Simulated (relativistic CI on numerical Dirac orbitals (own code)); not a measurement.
**Line list: Electric-dipole lines, Mt CVI**

Computed by Dirac-Coulomb-Breit CI, separate exchange-only KLI orbitals for each configuration, model QED, unscaled Slater integrals (own radial code, finite nucleus).

Configuration list (outside the closed core 1s2): 2s², 2s2p, 2p², 2p3s, 2p3p, 2s3s, 2s3p, 2s3d, 2s4s, 2s4p, 2s4d, 2s4f, 2s5s, 2s5p, 3s², 2s5d, 2s5f, 2s5g, 3s3p, 3p². Levels of other configurations are missing.

```
λ vac (Å)           Lower           Upper   A (s⁻¹)  E lower (10³ cm⁻¹)  E upper (10³ cm⁻¹)
   0.3866   2s2p ³P°0 [2]   2s3d ³D1 [21]  5.95e+15                2510              261205
   0.3870   2s2p ³P°1 [3]   2s3d ³D2 [22]  9.10e+15                2829              261214
   0.4091   2s2p ³P°2 [5]   2s4d ³D3 [39]  2.69e+15               82494              326943
   0.4200   2s2p ³P°2 [5]   2p3p ³P1 [34]  4.20e+15               82494              320593
   0.4200   2s2p ³P°2 [5]   2p3p ³D2 [33]  2.58e+15               82494              320569
   0.4220     2s² ¹S0 [1]  2s3p ³P°1 [13]  3.32e+15                   0              236992
   0.4227   2s2p ³P°1 [3]   2p3p ³D1 [17]  3.41e+15                2829              239394
   0.5441   2s2p ³P°2 [5]   2s3d ³D3 [25]  8.11e+15               82494              266270
   0.5474   2s2p ¹P°1 [6]   2s3d ¹D2 [26]  7.28e+15               83799              266474
   0.6518   2s2p ³P°2 [5]   2s3s ³S1 [11]  1.70e+15               82494              235919
   1.1155   2s3d ³D3 [25]  2s5f ³F°4 [61]  5.80e+14              266270              355913
   1.1877   2s2p ³P°2 [5]     2p² ³P2 [9]  6.79e+14               82494              166691
   1.1933     2s² ¹S0 [1]   2s2p ¹P°1 [6]  8.83e+14                   0               83799
   1.1936   2s3s ³S1 [11]  2p3s ³P°2 [31]  6.62e+14              235919              319699
   1.1937   2s2p ³P°0 [2]     2p² ³P1 [7]  4.49e+14                2510               86283
   1.1965  2s3p ³P°1 [13]   2p3p ³D2 [33]  6.73e+14              236992              320569
   1.1971   2s2p ³P°1 [3]     2p² ¹D2 [8]  6.58e+14                2829               86362
   1.1992  2s3p ³P°2 [19]   2p3p ³D3 [45]  6.63e+14              260819              344210
   1.2064   2s2p ¹P°1 [6]     2p² ³P2 [9]  6.48e+14               83799              166691
   1.5123  2s3p ³P°2 [19]   2s4d ³D3 [39]  8.66e+14              260819              326943
   1.5132  2s3p ¹P°1 [20]   2s4d ¹D2 [40]  7.78e+14              260934              327020
   1.5189   2s3d ³D1 [21]  2s4f ³F°2 [42]  1.57e+15              261205              327041
   1.5195   2s3d ³D2 [22]  2s4f ³F°3 [41]  1.74e+15              261214              327024
   1.6191   2s3d ³D3 [25]  2s4f ³F°4 [43]  1.73e+15              266270              328033
   1.6239   2s3d ¹D2 [26]  2s4f ¹F°3 [44]  1.64e+15              266474              328054
   1.8668  2s3p ³P°2 [19]   2s4s ³S1 [27]  4.41e+14              260819              314386
   3.2544  2s4p ³P°2 [35]   2s5d ³D3 [57]  1.74e+14              324626              355353
   3.2554  2s4p ¹P°1 [36]   2s5d ¹D2 [58]  1.57e+14              324672              355390
   3.2651   2s4d ³D1 [37]  2s5f ³F°2 [60]  2.79e+14              324774              355401
   3.2667   2s4d ³D2 [38]  2s5f ³F°3 [59]  3.10e+14              324781              355393
   3.4519   2s4d ³D3 [39]  2s5f ³F°4 [61]  3.26e+14              326943              355913
   3.4596   2s4d ¹D2 [40]  2s5f ¹F°3 [64]  3.11e+14              327020              355925
   3.4609  2s4f ³F°3 [41]   2s5g ³G4 [62]  5.35e+14              327024              355918
   3.4621  2s4f ³F°2 [42]   2s5g ³G3 [63]  5.09e+14              327041              355925
   3.5474  2s4f ³F°4 [43]   2s5g ³G5 [65]  5.36e+14              328033              356223
   3.5494  2s4f ¹F°3 [44]   2s5g ¹G4 [66]  5.21e+14              328054              356228
   4.0161   2s3s ³S1 [11]  2s3p ³P°2 [19]  1.10e+14              235919              260819
   4.0572  2p3s ³P°1 [16]   2p3p ³D2 [23]  1.04e+14              238940              263587
   4.0799  2p3s ³P°2 [31]   2p3p ³D3 [45]  1.06e+14              319699              344210
   4.1000   2s3s ¹S0 [12]  2s3p ¹P°1 [20]  6.89e+13              236543              260934
   4.1285  2s3p ³P°1 [13]   2s3d ³D2 [22]  7.08e+13              236992              261214
   9.7663   2s4s ³S1 [27]  2s4p ³P°2 [35]  2.66e+13              314386              324626
   10.013  2s4p ³P°1 [29]   2s4d ³D2 [38]  2.19e+13              314794              324781
   19.502   2s5s ³S1 [49]  2s5p ³P°2 [53]  8.54e+12              349038              354166
   19.960  2s5p ³P°1 [51]   2s5d ³D2 [56]  7.57e+12              349233              354243
```

Terms are leading LS components. Brackets give the number of a level in order of energy, since labels repeat. The list gives strong lines, with weight on those to low levels, without lines whose two gauges differ by over a factor of 2.5, among the lowest 66 of 76 levels, so that lines to higher ones, which can be the strongest, are missing. Levels whose partners in the same complex of configurations lie outside the list can be far off, and so can their lines. Rates are taken at the computed energies, electric ones in the length gauge.

At this charge energies of transitions that change n are usually good to better than 1 %, and those within a shell (Δn = 0) to a few per cent.

LS names give the leading component of a level, which can be under half, so a name can repeat, a term be missing and a line seem to break the LS rules.

Timing: the run behind this needed 0.97 s of wall time on one thread (processor not recorded).
